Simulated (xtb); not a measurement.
xtb input (GFN2-xTB):

```bash
xtb mol.xyz --gfn 2 --sp --chrg 0 --uhf 0
```
mol.xyz:
```
3

In    -0.19007984    -0.14582765    -0.22191825
O      0.97854845     0.70336999     1.21411251
H      1.48552435     1.51859505     1.16109393
```

End of the output:

```
         :::::::::::::::::::::::::::::::::::::::::::::::::::::
         ::                     SUMMARY                     ::
         :::::::::::::::::::::::::::::::::::::::::::::::::::::
         :: total energy              -5.852424668718 Eh    ::
         :: gradient norm              0.017501032608 Eh/a0 ::
         :: HOMO-LUMO gap              5.599105328693 eV    ::
         ::.................................................::
         :: SCC energy                -5.870180287612 Eh    ::
         :: -> isotropic ES            0.052834279410 Eh    ::
         :: -> anisotropic ES          0.003424515494 Eh    ::
         :: -> anisotropic XC         -0.000447181790 Eh    ::
         :: -> dispersion             -0.000808563338 Eh    ::
         :: repulsion energy           0.017755618895 Eh    ::
         :: add. restraining           0.000000000000 Eh    ::
         :: total charge               0.000000000000 e     ::
         :::::::::::::::::::::::::::::::::::::::::::::::::::::

           -------------------------------------------------
          |                Property Printout                |
           -------------------------------------------------

    * Orbital Energies and Occupations

         #    Occupation            Energy/Eh            Energy/eV
      -------------------------------------------------------------
         1        2.0000           -0.6010528             -16.3555
         2        2.0000           -0.5138131             -13.9816
         3        2.0000           -0.4524209             -12.3110
         4        2.0000           -0.3801560             -10.3446
         5        2.0000           -0.3685484             -10.0287 (HOMO)
         6                         -0.1627851              -4.4296 (LUMO)
         7                         -0.1589640              -4.3256
         8                         -0.0713631              -1.9419
         9                         -0.0368916              -1.0039
        10                         -0.0361771              -0.9844
        11                          0.0329965               0.8979
        12                          0.0338141               0.9201
        13                          0.1468520               3.9960
        14                          0.4809305              13.0868
      -------------------------------------------------------------
                  HL-Gap            0.2057633 Eh            5.5991 eV
             Fermi-level           -0.2656667 Eh           -7.2292 eV
Note: The following floating-point exceptions are signalling: IEEE_DENORMAL
normal termination of xtb

     #   Z          covCN         q      C6AA      α(0)
     1  49 In       0.745     0.380   523.296    60.040
     2   8 O        1.549    -0.640    26.207     6.907
     3   1 H        0.806     0.259     0.858     1.455

 Mol. C6AA /au·bohr⁶  :        796.951086
 Mol. C8AA /au·bohr⁸  :      90553.667863
 Mol. α(0) /au        :         68.401454

Wiberg/Mayer (AO) data.
largest (>0.10) Wiberg bond orders for each atom

 ---------------------------------------------------------------------------
     #   Z sym  total        # sym  WBO       # sym  WBO       # sym  WBO
 ---------------------------------------------------------------------------
     1  49 In   1.116 --     2 O    1.081
     2   8 O    1.978 --     1 In   1.081     3 H    0.897
     3   1 H    0.933 --     2 O    0.897
 ---------------------------------------------------------------------------

Topologies differ in total number of bonds
Writing topology from bond orders to xtbtopo.mol

molecular dipole:
                 x           y           z       tot (Debye)
 q only:       -0.592      -0.211      -1.058
   full:       -0.579      -0.144      -1.130       3.246
molecular quadrupole (traceless):
                xx          xy          yy          xz          yz          zz
 q only:        0.414       0.829       2.107      -1.590      -0.412      -2.521
  q+dip:        0.538       1.420       2.458      -1.428      -0.066      -2.996
   full:        0.460       0.748       3.432      -3.174      -1.427      -3.893

           -------------------------------------------------
          | TOTAL ENERGY               -5.852424668718 Eh   |
          | GRADIENT NORM               0.017501032608 Eh/α |
          | HOMO-LUMO GAP               5.599105328693 eV   |
           -------------------------------------------------

------------------------------------------------------------------------
------------------------------------------------------------------------
 total:
 SCF:
```
